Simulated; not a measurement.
Reaction (redistribution): `[F][GeH2][AlH2]` + `[SiH3]C[Se][SiH3]` → `[F][GeH]([AlH2])[SiH3]` + `[SiH3]C[SeH]`

Program: an electronic-structure code. Geometries: PBE0-D4/def2-TZVP. ΔE: electronic, gas phase. CCSD(T)/CBS is the MP2 limit (def2-TZVPP, def2-QZVPP) plus CCSD(T) − MP2 in def2-TZVPP, frozen cores. Functionals use def2-TZVPP. For Ge, Se outer-core shells are correlated without core-valence functions, which leaves a few kJ/mol of doubt a bond. Scalar relativity is left out up to krypton. One conformer a species, not always the lowest.

```csv
level,ΔE (kcal/mol)
r2SCAN-D4,8.5
HF/CBS(def2),10.6
```

**Question.** What does CCSD(T)/CBS give? (An estimate is asked.)

**Answer.** The program gave: +9.4 kcal/mol. The listed levels differ from it by -0.9, 1.2 kcal/mol.

Largest T1 diagnostic among the species: 0.013.

From PBE to PBE0 (25 % exact exchange), in def2-TZVPP and without D4, ΔE moves by +1.0 kcal/mol. The D4 term adds +1.1 kcal/mol with B3LYP and +0.6 kcal/mol with PBE0; it sums over pairs of atoms, weighted by their polarisabilities, and B3LYP, whose exchange is more repulsive, gets the larger term.

B3LYP here is the variant with VWN-RPA as its local correlation; programs differ in this.

CCSD(T)/CBS has its own doubt, a few kJ/mol and more with outer-core shells, so smaller differences from it don't rank the levels.

Wall times of runs on species here (7 to 12 atoms): PBE0-D4/def2-TZVPP single point (4 runs), 2.4 to 4.4 s each; MP2/def2-QZVPP single point (4 runs), 16 to 32 s each; PBE0-D4/def2-TZVP relaxation (4 runs), 26 to 37 s each; CCSD(T)/def2-TZVPP single point (4 runs), 51 s to 3.4 min each. They ran on 2 to 4 threads of AMD EPYC 7B13 or Arm Neoverse V1. The hosts were shared, so the times are rough. The program was a development build.
